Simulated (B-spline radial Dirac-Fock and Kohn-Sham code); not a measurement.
**X-ray form factors of fermium in several charge states**

Calculated with a radial B-spline solver, using Dirac-Fock densities.

Configurations: Fm⁵³⁺ [Kr] 4d10 4f1; Fm⁵⁴⁺ [Kr] 4d10; Fm⁵⁵⁺ [Kr] 4d9; Fm⁵⁷⁺ [Kr] 4d7; Fm⁵⁸⁺ [Kr] 4d6; Fm⁶¹⁺ [Kr] 4d3. The first column is f₀ of Fm⁵³⁺, the others are differences from it.

```
s (Å⁻¹)   Fm⁵³⁺  Δ Fm⁵⁴⁺  Δ Fm⁵⁵⁺  Δ Fm⁵⁷⁺  Δ Fm⁵⁸⁺  Δ Fm⁶¹⁺
      0  47.000   -1.000   -2.000   -4.000   -5.000   -8.000
   0.05  46.962   -0.998   -1.996   -3.993   -4.991   -7.985
    0.1  46.849   -0.993   -1.985   -3.970   -4.963   -7.942
   0.15  46.661   -0.985   -1.967   -3.934   -4.917   -7.870
    0.2  46.400   -0.973   -1.942   -3.883   -4.854   -7.770
   0.25  46.067   -0.958   -1.910   -3.818   -4.773   -7.643
    0.3  45.666   -0.939   -1.872   -3.740   -4.676   -7.491
   0.35  45.198   -0.918   -1.827   -3.650   -4.563   -7.314
    0.4  44.668   -0.895   -1.777   -3.548   -4.437   -7.114
   0.45  44.079   -0.869   -1.722   -3.436   -4.297   -6.894
    0.5  43.436   -0.840   -1.662   -3.314   -4.145   -6.654
    0.6  42.001   -0.778   -1.530   -3.046   -3.810   -6.127
    0.7  40.404   -0.709   -1.385   -2.753   -3.445   -5.549
    0.8  38.682   -0.637   -1.234   -2.446   -3.061   -4.941
    0.9  36.877   -0.564   -1.080   -2.133   -2.669   -4.319
      1  35.029   -0.490   -0.927   -1.823   -2.282   -3.702
    1.1  33.173   -0.419   -0.780   -1.524   -1.908   -3.104
    1.2  31.344   -0.352   -0.641   -1.243   -1.555   -2.540
    1.4  27.875   -0.232   -0.398   -0.753   -0.941   -1.551
    1.6  24.786   -0.136   -0.210   -0.378   -0.471   -0.788
```
